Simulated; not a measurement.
All-electron atom: Tc I in [Kr] 4d5 5p2 (not the ground configuration). All-electron calculation, Dirac Kohn-Sham, PBE, spin-unpolarised, spherical densities, point nucleus; open shells fill j = l - 1/2 first. Program: a radial shooting solver on a logarithmic mesh with Libxc functionals.

Normalised radial functions P(r) = r R(r) (large component), r in bohr:

| r | 4p3/2 | 4d5/2 |
|---|---|---|
| 0.001354 | 0.0007 | 0.0000 |
| 0.001821 | 0.0012 | 0.0000 |
| 0.002468 | 0.0022 | 0.0000 |
| 0.003318 | 0.0039 | 0.0000 |
| 0.004497 | 0.0069 | 0.0000 |
| 0.006046 | 0.0120 | 0.0001 |
| 0.008194 | 0.0209 | 0.0003 |
| 0.01102 | 0.0352 | 0.0007 |
| 0.01493 | 0.0590 | 0.0015 |
| 0.02007 | 0.0946 | 0.0035 |
| 0.0272 | 0.1475 | 0.0078 |
| 0.03658 | 0.2148 | 0.0167 |
| 0.04957 | 0.2911 | 0.0348 |
| 0.06664 | 0.3477 | 0.0676 |
| 0.09032 | 0.3408 | 0.1242 |
| 0.1214 | 0.2175 | 0.2053 |
| 0.1646 | -0.0487 | 0.3040 |
| 0.2213 | -0.3665 | 0.3788 |
| 0.2999 | -0.5519 | 0.3697 |
| 0.4032 | -0.3884 | 0.2176 |
| 0.5464 | 0.1455 | -0.0901 |
| 0.7346 | 0.7430 | -0.4525 |
| 0.9956 | 1.0445 | -0.7384 |
| 1.339 | 0.8910 | -0.8126 |
| 1.814 | 0.5020 | -0.6845 |
| 2.439 | 0.1915 | -0.4642 |
| 3.306 | 0.0442 | -0.2496 |
| 4.444 | 0.0059 | -0.1060 |
| 6.023 | 0.0003 | -0.0309 |
| 8.098 | 0.0000 | -0.0059 |
| 10.97 | 0.0000 | -0.0006 |
| 14.76 | 0.0000 | 0.0000 |

4p3/2: eigenvalue -46.911 eV, 2 radial nodes at r = 0.157, 0.509 bohr, <r> = 1.18 bohr, 90 % of the charge inside 1.75 bohr. 4d5/2: eigenvalue -8.897 eV, 1 radial node at r = 0.505 bohr, <r> = 1.69 bohr, 90 % of the charge inside 2.71 bohr.

Timing: the calculation behind this took 0.18 s of wall time on one thread (processor not recorded).
